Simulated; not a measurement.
Results of a calculation; reference values are marked as such.
Exchange energies: the exact (Fock) value of the Kohn-Sham orbitals and density-functional approximations, as 100 (|E| - |E exact|)/|E exact|, negative where the magnitude is too small. Species: Pa13+ [Xe] 4f14 5d10; Md55+ [Kr] 4d10; Cs [Xe] 6s1; Sr+ [Kr] 5s1; Pb46+ [Kr]. Code: a radial shooting solver on a logarithmic mesh with Libxc functionals. Model: non-relativistic Kohn-Sham, PBE, spin-polarised, spherical densities, point nucleus. Every spin shell is full or empty, so the densities are truly spherical. Functionals are evaluated on that one density, not self-consistently.

functional          Pa13+     Md55+        Cs       Sr+     Pb46+
exact (hartree)  -417.296  -386.519  -184.037  -101.776  -269.686
LDA                 -3.73     -4.27     -4.69     -5.44     -4.77
B88                 -0.03     +0.07     +0.01     +0.05     +0.06
RPBE                -0.31     -0.20     -0.26     -0.18     -0.20
PW91                -0.05     +0.01     -0.02     +0.01     0.00
PW86                -0.52     -0.36     -0.24     -0.01     -0.23
WC                  -0.69     -0.74     -0.84     -0.96     -0.83
AM05                -3.53     -3.94     -4.39     -5.01     -4.40
SOGGA               -1.82     -2.00     -2.22     -2.51     -2.22
EV93                -0.59     -0.31     -0.38     -0.08     -0.24
APBE                +0.13     +0.25     +0.28     +0.40     +0.30
r2SCAN              -0.25     -0.20     -0.14     -0.04     -0.17

Cost: 5 timed runs behind this took 0.18 to 0.29 s of wall time each (median 0.22 s), on one thread (processor not recorded).
